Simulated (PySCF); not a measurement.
Finite-field polarisability of Rh⁺ (rhodium, charge +1)

[Kr] 4d8, high-spin 3F determinant. Computed with PySCF 2.14 in aug-cc-pVDZ-PP with ECP28MDF (5s5p4d2f, 54 functions), with a scalar-relativistic core potential. Frozen: 4s2 4p6. Energy changes in a uniform field (μhartree):

```csv
axis,F (au),HF,MP2,CCSD,CCSD(T)
x,0.0044,-102.146,-111.202,-110.325,-112.304
x,0.0088,-408.695,-444.957,-441.443,-449.373
y,0.0044,-102.146,-111.202,-110.325,-112.304
y,0.0088,-408.695,-444.957,-441.443,-449.373
z,0.0044,-102.146,-111.202,-110.325,-112.304
z,0.0088,-408.695,-444.957,-441.443,-449.373
```

(1) Derive α along x at CCSD(T) from the two fields.

(2) And the mean polarisability at each level?

A double-zeta set is small for polarisabilities.

Answers

(1) With ΔE = −αF²/2 − γF⁴/24, α = −(16 ΔE(F) − ΔE(2F))/(6F²) = 11.60 bohr³.

(2) HF 10.55, MP2 11.49, CCSD 11.40, CCSD(T) 11.60 bohr³.
